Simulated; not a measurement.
Values are calculated unless marked as measured or tabulated.
U41+, configuration [Kr] 4d10 4f5. Code: a radial shooting solver on a logarithmic mesh with Libxc functionals. Model: Dirac Kohn-Sham, BLYP, spin-unpolarised, spherical densities, finite nucleus; open shells fill j = l - 1/2 first; Fermi nuclear charge, rms radius 5.8571 fm.

Unscreened Slater integrals over Kohn-Sham orbitals (eV). Large and small components are both included. Empty in this configuration: 4f7/2.

| integral | value |
|---|---|
| F0(4f5/2,4f5/2) | 80.252 |
| F2(4f5/2,4f5/2) | 42.718 |
| F4(4f5/2,4f5/2) | 27.935 |
| F0(4f5/2,4d5/2) | 75.862 |
| F2(4f5/2,4d5/2) | 37.563 |
| F4(4f5/2,4d5/2) | 24.307 |
| G1(4f5/2,4d5/2) | 37.865 |
| G3(4f5/2,4d5/2) | 26.202 |
| G5(4f5/2,4d5/2) | 19.273 |
| F0(4f5/2,4d3/2) | 76.954 |
| F2(4f5/2,4d3/2) | 38.329 |
| G1(4f5/2,4d3/2) | 39.796 |
| G3(4f5/2,4d3/2) | 27.323 |
| F0(4f5/2,4p3/2) | 75.592 |
| F2(4f5/2,4p3/2) | 37.701 |
| G2(4f5/2,4p3/2) | 29.095 |
| G4(4f5/2,4p3/2) | 21.473 |
| F0(4f5/2,4f7/2) | 79.770 |
| F2(4f5/2,4f7/2) | 42.532 |
| F4(4f5/2,4f7/2) | 27.830 |
| G2(4f5/2,4f7/2) | 42.072 |
| G4(4f5/2,4f7/2) | 27.543 |
| G6(4f5/2,4f7/2) | 20.181 |
| F0(4d5/2,4d5/2) | 73.402 |
| F2(4d5/2,4d5/2) | 37.368 |
| F4(4d5/2,4d5/2) | 25.395 |
| F0(4d5/2,4d3/2) | 74.337 |
| F2(4d5/2,4d3/2) | 37.730 |
| G2(4d5/2,4d3/2) | 37.429 |
| G4(4d5/2,4d3/2) | 25.446 |
| F0(4d5/2,4p3/2) | 73.123 |
| F2(4d5/2,4p3/2) | 37.365 |
| G1(4d5/2,4p3/2) | 46.214 |
| G3(4d5/2,4p3/2) | 29.625 |
| F0(4d5/2,4f7/2) | 75.468 |
| F2(4d5/2,4f7/2) | 37.580 |
| F4(4d5/2,4f7/2) | 24.389 |
| G1(4d5/2,4f7/2) | 38.303 |
| G3(4d5/2,4f7/2) | 26.493 |
| G5(4d5/2,4f7/2) | 19.486 |
| F0(4d3/2,4d3/2) | 75.325 |
| F2(4d3/2,4d3/2) | 38.185 |
| F0(4d3/2,4p3/2) | 74.031 |
| F2(4d3/2,4p3/2) | 37.646 |
| G1(4d3/2,4p3/2) | 45.827 |
| G3(4d3/2,4p3/2) | 29.489 |
| F0(4d3/2,4f7/2) | 76.539 |
| F2(4d3/2,4f7/2) | 38.323 |
| G3(4d3/2,4f7/2) | 27.295 |
| G5(4d3/2,4f7/2) | 20.007 |
| F0(4p3/2,4p3/2) | 73.055 |
| F2(4p3/2,4p3/2) | 37.913 |
| F0(4p3/2,4f7/2) | 75.211 |
| F2(4p3/2,4f7/2) | 37.736 |
| G2(4p3/2,4f7/2) | 29.410 |
| G4(4p3/2,4f7/2) | 21.686 |
| F0(4f7/2,4f7/2) | 79.301 |
| F2(4f7/2,4f7/2) | 42.362 |
| F4(4f7/2,4f7/2) | 27.738 |
| F6(4f7/2,4f7/2) | 20.326 |

Cost: the calculation behind this took 0.11 s of wall time on one thread (processor not recorded).
